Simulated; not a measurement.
One arrangement of a pair

The pair of BCl$_{3}$ (SMILES ClB(Cl)Cl, atoms 1–4) and CS$_{2}$ (SMILES S=C=S, atoms 5–7), both closed shells, in one local arrangement (a lower one may exist), relaxed at PBE0-D4/def2-TZVP:

```
7
angstrom
Cl -1.4800 -0.7916 -2.1980
B -0.0251 -0.0765 -1.5715
Cl 1.3503 -1.0757 -1.2146
Cl 0.0631 1.6410 -1.3263
S -1.3240 -0.5550 1.7394
C 0.0302 0.1010 2.1091
S 1.3855 0.7568 2.4617
```

Basis: def2-TZVPPD, with def2-QZVPPD for the basis limit; cores frozen in the correlated methods. B3LYP uses VWN-RPA correlation. Extrapolation: Hartree–Fock as exp(−7.88 √X), correlation as X^−2.97. Interaction energies count from these two fragments, frozen as in the pair, with the counterpoise correction; negative means bound.

Q: What is the interaction energy by CCSD(T) at an estimated basis limit (MP2 extrapolated from triple and quadruple zeta, plus CCSD(T) − MP2 in triple zeta)? (To be estimated.)

A: The calculation gives: -11.6 kJ/mol. Hartree–Fock alone gives 7.8 kJ/mol at the basis limit, so without correlation the pair would not bind at this distance. It counts from the two fragments frozen as in the pair.

The same quantity by other methods in triple zeta, and each one's difference from that estimate:
| method | E_int (kJ/mol) | difference |
| --- | --- | --- |
| PBE-D4 | -12.3 | -0.7 |
| revPBE-D4 | -13.4 | -1.8 |
| BLYP-D4 | -13.7 | -2.1 |
| r2SCAN-D4 | -10.1 | 1.4 |
| B97M-V | -10.0 | 1.6 |
| PBE0-D4 | -12.1 | -0.5 |
| B3LYP-D4 | -13.6 | -2.0 |
| HSE06-D4 | -11.8 | -0.2 |
| wB97X-V | -10.8 | 0.7 |
| wB97M-V | -11.3 | 0.2 |
| B2PLYP | -1.8 | 9.7 |
| HF | 7.8 | 19.4 |
| MP2 | -13.8 | -2.2 |
| CCSD | -5.7 | 5.9 |
| CCSD(T) | -8.6 | 3.0 |
Differences are method less estimate.

Q: Which atoms make the shortest contact between the fragments?

A: B2 and S5, 3.59 Å apart.

Basis-set superposition shift (counterpoise-corrected less uncorrected): CCSD(T) 4.2; MP2 4.0; HF 0.7; PBE0-D4 0.7; wB97M-V 0.6 kJ/mol.

No T1 diagnostic of these runs exceeds 0.021.

For scale, one of the runs: CCSD(T)/def2-TZVPPD, 329 basis functions, launched by `dft run in.yaml --threads 2 --pin off --events-out ev --progress --plain --max-ram 22528MiB --backend cuda --devices 0, --max-vram 18GiB`. Hardware: 2 CPU threads of an AMD EPYC 7R13 and a share of one NVIDIA H100, shared host. Wall time 6 s; peak host memory 1.5 GiB.
